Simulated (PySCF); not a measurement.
Lowest triplet excitation (TDA) (eV) of eight compounds of closed-shell metals: TDA-PBE beside TDA-ωB97X, computed with PySCF for isolated molecules in the bases named; differences from unrounded values. The eight are the first of their class met in an unordered collection, after screening for sound electronic states; none was chosen by its value. Each molecule has one DFT geometry for both levels.

| molecule | basis | TDA-ωB97X | TDA-PBE | difference |
|---|---|---|---|---|
| Al(H)(Me)2(NH3) (C₂H₁₀AlN), SMILES N.[CH3][AlH][CH3] (of its parts, which are bonded in the computed structure), neutral, multiplicity 1 | def2-SVPD | 6.65 | 4.51 | -2.14 |
| Al(F)(Br)(Me) (CH3AlBrF), SMILES [Br][Al]([CH3])[F] | def2-SVPD | 6.62 | 5.56 | -1.06 |
| C3H6AlNO, SMILES [CH3][Al]([CH3])[N]=C=O | def2-SVPD | 5.68 | 4.76 | -0.92 |
| Al(H)2(Cl)(OMe2) (C2H8AlClO), SMILES COC.[AlH2][Cl] (of its parts, which are bonded in the computed structure), neutral, multiplicity 1 | def2-SVPD | 6.66 | 5.44 | -1.22 |
| Mg(OSiH3)2 (H6MgO2Si2), SMILES [SiH3][O][Mg][O][SiH3] | def2-SVPD | 6.00 | 4.33 | -1.67 |
| Al2(mu-NH2)2(H)4 (Al2H8N2), SMILES [NH2][AlH2].[NH2][AlH2] (of the two monomers; the molecule is their bridged dimer), neutral, multiplicity 1 | def2-SVPD | 6.85 | 5.56 | -1.29 |
| Al(F)2(Cl)(SH2) (AlClF2H2S), SMILES S.[F][Al]([F])[Cl] (of its parts, which are bonded in the computed structure), neutral, multiplicity 1 | def2-SVPD | 6.77 | 5.74 | -1.03 |
| CH4AlClSe, SMILES [CH3][Al]([Cl])[SeH] | def2-SVPD | 5.39 | 4.36 | -1.04 |

TDA-PBE lies below TDA-ωB97X in 8 and above it in 0 of the eight; the mean signed difference is -1.30 and the largest -2.14 eV.
